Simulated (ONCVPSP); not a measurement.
**Building the ONCV potential for Np (Z = 93) (PBEsol, scalar-relativistic).**

| Quantity | Value |
| --- | --- |
| Element | neptunium (Np) |
| Generator | ONCVPSP 4.0.1 |
| Type | optimised norm-conserving Vanderbilt (ONCV) |
| Functional | PBEsol |
| Relativity | scalar-relativistic |
| Frozen core | [Xe] 4f14 5d10 |
| Valence charge | 15 |
| Reference configuration | 5f4 6s2 6p6 6d1 7s2 |
| Partial waves | 6s+7s: rc 2.35 bohr, ncon 4, nbas 7, qcut 4.9 1/bohr, 2 projectors; 6p: rc 2.05 bohr, ncon 4, nbas 9, qcut 4.4 1/bohr, 3 projectors, debl 3.9 Ha; 6d: rc 3.00 bohr, ncon 4, nbas 7, qcut 3.7 1/bohr, 2 projectors, debl 3.7 Ha; 5f: rc 1.75 bohr, ncon 4, nbas 8, qcut 11 1/bohr, local |
| Local potential | the f channel |
| Core correction | Teter function, fcfact 5.25, rcfact 1.05 |

Poles of the logarithmic derivatives, all-electron (AE) and pseudo (PS). s: poles at -1.7, 3.2 (AE) and -1.7, 3.1 (PS) Ha. p: poles at 0.2 (AE) and 0.2 (PS) Ha. d: poles at 0.4, 3.3 (AE) and 0.4, 3.3, 4.0 (PS) Ha. f: poles at 0.5 (AE) and 0.5 (PS) Ha. Test radii: s 2.39, p 2.08, d 3.04, f 1.77 bohr.

* Cutoffs needed: 42 Ha and 57 Ha (the cutoffs (Ha) at which the residual kinetic energy of the hardest occupied pseudo-wave falls to 1 and 0.1 mHa per electron)
* Ghost test: ghosts flagged at negative energy: s at -143.0 eV; GHOST(+) flagged for d at 108.4 eV, p at 175.4 eV; a true bound ghost makes a file unfit for plane-wave use
* Configuration tests: 1 of 4 tests not solved or not reliable
* rms error of d²Exc/dni dnj: 5.21 mHa without and 2.84 mHa with the model core

The ONCVPSP run behind this needed 6.1 s on one thread (processor not recorded).
